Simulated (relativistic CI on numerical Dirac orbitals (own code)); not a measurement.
**Ra49+: q coefficients and field-shift factors**

Method of calculation: Dirac-Coulomb-Breit CI, KLI orbitals optimised for each configuration, derivatives by finite differences, unscaled Slater integrals, QED left out (own radial code, finite nucleus).

Configuration list (outside the closed core [Ar] 3d10): 4s²4p⁶4d³, 4s²4p⁶4d²4f, 4s²4p⁵4d⁴, 4s²4p⁶4d4f², 4s4p⁶4d⁴, 4p⁶4d⁵, 4s²4p⁶4d²5s, 4s²4p⁶4d4f5s. Levels of other configurations are missing.

With x = (α/α₀)² − 1 an excitation energy changes as ω = ω₀ + qx; K = 2q/ω₀ is the relative enhancement. Terms are leading LS components, so labels can repeat. The field-shift factor is F = δν/δ⟨r²⟩ for the transition from the lowest level.

Lowest level 4s²4p⁶4d³ ⁴F3/2.

| Level | ω₀ (cm⁻¹) | q (cm⁻¹) | F (GHz/fm²) |
| --- | --- | --- | --- |
| 4s²4p⁶4d³ ⁴F5/2 | 339246 | 385000 | 22.5 |
| 4s²4p⁶4d³ ⁴P3/2 | 362271 | 382000 | 21.8 |
| 4s²4p⁶4d³ ⁴P1/2 | 385038 | 383700 | 21.2 |
| 4s²4p⁶4d³ ²G7/2 | 385234 | 387500 | 22.7 |
| 4s²4p⁶4d³ ²H9/2 | 386396 | 381600 | 23.5 |
| 4s²4p⁶4d³ ²D5/2 | 481825 | 395500 | 22.6 |
| 4s²4p⁶4d³ ⁴F7/2 | 715333 | 766900 | 44.9 |
| 4s²4p⁶4d³ ⁴F9/2 | 738378 | 770100 | 45.9 |
| 4s²4p⁶4d³ ⁴P3/2 | 752271 | 770300 | 43.4 |
| 4s²4p⁶4d³ ²P1/2 | 765522 | 770900 | 43.8 |
| 4s²4p⁶4d³ ⁴P5/2 | 769101 | 764300 | 42.1 |
| 4s²4p⁶4d³ ²H11/2 | 780553 | 767400 | 47.1 |
| 4s²4p⁶4d³ ²F5/2 | 809620 | 776100 | 43.1 |
| 4s²4p⁶4d³ ²F7/2 | 812438 | 767200 | 44.1 |
| 4s²4p⁶4d³ ²D3/2 | 891547 | 777400 | 45.7 |
| 4s²4p⁶4d³ ²G9/2 | 1112266 | 1.155e+06 | 67.4 |
| 4s²4p⁶4d³ ²P3/2 | 1163668 | 1.154e+06 | 65.4 |
| 4s²4p⁶4d³ ²D5/2 | 1204785 | 1.151e+06 | 67.1 |
| 4s²4p⁵4d⁴ ⁴P°3/2 | 1718309 | 117700 | 38.8 |
| 4s²4p⁵4d⁴ ⁶D°5/2 | 2020924 | 502000 | 60.6 |
| 4s²4p⁵4d⁴ ⁴P°1/2 | 2059165 | 503000 | 58 |
| 4s²4p⁵4d⁴ ⁴D°7/2 | 2065499 | 504900 | 61.4 |
| 4s²4p⁵4d⁴ ²D°3/2 | 2068135 | 495200 | 60.6 |

At this charge energies of transitions that change n are usually good to better than 1 %, and those within a shell (Δn = 0) to a few per cent.

(1) Which transition from the lowest level has the largest |K|?

## Answers

(1) 4s²4p⁶4d³ ⁴F5/2 at 339246 cm⁻¹, K = 2.27.
